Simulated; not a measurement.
Computed with an electronic-structure code on PBE0-D4/def2-TZVP structures; ΔE is electronic, products minus reactants. CBS: MP2 limit from def2 TZ/QZ plus the TZ coupled-cluster correction, frozen cores. DFT in def2-TZVPP. For Ge outer-core shells are correlated without core-valence functions, which leaves a few kJ/mol of doubt a bond. Scalar relativity is left out up to krypton. Each species was taken in one conformer, which may not be the lowest.

`FBB(F)F` + `N[CH2][GeH3]` → `FB[CH2][GeH3]` + `NB(F)F`  (redistribution)

```json
{"level": "ωB97M-V", "ΔE (eV)": "-2.80"}
{"level": "CCSD(T)/def2-SVP", "ΔE (eV)": "-2.78"}
```

(1) What does CCSD(T)/CBS give? (An estimate is asked.)

Largest T1 diagnostic among the species: 0.014.

## Answers

(1) Computed: -2.76 eV. The listed levels differ from it by -0.04, -0.02 eV.

From r2SCAN to r2SCAN0 (25 % exact exchange), in def2-TZVPP and without D4, ΔE moves by −0.04 eV. Leaving LDA and LC-ωPBE aside and taking each functional with its dispersion term where it has one, the values, not all of them listed here, spread over 0.28 eV, from r2SCAN0-D4 to revPBE-D4. LDA lies −0.16 eV from PBE without D4.

CCSD(T)/CBS has its own doubt, a few kJ/mol and more with outer-core shells, so smaller differences from it don't rank the levels.

Wall-clock times of runs on species here (6 to 10 atoms): revPBE-D4/def2-TZVPP single point (4 runs), 1.4 to 2.6 s each; PBE0-D4/def2-TZVP vibrational analysis (4 runs), 53 s to 2.4 min each. They ran on 2 to 4 threads of various AMD EPYC, Arm Neoverse and Intel Xeon processors (where recorded). Some hosts were shared with other jobs. The program was a development build.
